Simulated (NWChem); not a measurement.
|  | SMILES | formula | geometry optimised at |
|---|---|---|---|
| A | Fc1ccccc1 | C6H5F | PBE0/def2-SVP |
| B | [SH][SnH] | SnH2S, singlet | PBE0/def2-SVP |
| C | OB(c1cccn1C)O | C5H8BNO2 | PBE0/def2-SVP |
| D | [I][ZrH2][I] | ZrH2I2 | PBE-D3(BJ)/def2-SVP |

Problem. Rank by dipole moment, lowest first, as NWChem gives it at B3LYP/def2-SVP; def2 core potentials past Kr. Flexible species stand in one conformer each, which need not be the lowest.

Solution. D (0.17 D), A (1.32 D), B (1.76 D), C (3.30 D)
